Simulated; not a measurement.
Results of a calculation; reference values are marked as such.
Q: Neutral fermium: order these configurations by energy. Level of theory: scalar-relativistic Kohn-Sham, BLYP, spin-polarised, spherical densities, finite nucleus; Fermi nuclear charge, rms radius of each element as measured or else 0.836 A^(1/3) + 0.57 fm (a radial shooting solver on a logarithmic mesh with Libxc functionals). Open shells are filled with parallel spins first. [Rn] 5f11 6d1 7s2; [Rn] 5f11 7s2 7p1; [Rn] 5f12 6d1 7s1; [Rn] 5f12 7s1 7p1; [Rn] 5f12 7s2.

A: From the lowest, in eV above it: [Rn] 5f12 7s2 0.000; [Rn] 5f12 7s1 7p1 3.090; [Rn] 5f12 6d1 7s1 3.141; [Rn] 5f11 6d1 7s2 5.271; [Rn] 5f11 7s2 7p1 6.340.

Cost: 5 timed runs behind this needed 0.5 to 5.8 s of wall time each (median 0.52 s), on one thread (processor not recorded).
